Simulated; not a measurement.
A geometry optimisation was started from the structure below. [Hf(OH)3]+, multiplicity 3.

```xyz
7

Hf     0.0954    -0.0797     0.0942
O      1.5593    -0.0975    -0.9545
H      2.5120    -0.4287    -1.1046
O     -0.4257    -0.9233     1.6609
H     -1.2030    -0.8994     2.2293
O     -1.2741     0.9554    -0.5711
H     -1.2640     1.4731    -1.3542
```
Charge +1, spin multiplicity 3.

Calculation: PBE/def2-TZVP with def2 ECPs, unrestricted.

After 11 energy evaluations the energy has fallen by 34.5 kcal/mol and the intended bonds are there, in a shape that is trigonal planar. The end point (D3h): minimum.

Final geometry:
```xyz
7

Hf    -0.0001    -0.0001    -0.0003
O      1.7944    -0.3614    -0.7027
H      2.6858    -0.5408    -1.0514
O     -0.5814    -0.8312     1.6777
H     -0.8700    -1.2439     2.5113
O     -1.2132     1.1924    -0.9753
H     -1.8157     1.7850    -1.4594
```

At this level the state lies 89.1 kcal/mol above the end found at multiplicity 1. At the end point <S²> = 2.01. Spin–orbit coupling is left out, which matters for heavy atoms. Bonds are judged by distance (1.2 times the sum of covalent radii, 1.32 for bridging hydrogen, 1.5 where pieces are held stiffly; atoms across a flat four-ring of two O, N, S or halogen bridges, and doubly bridged s-block atoms, are not joined).
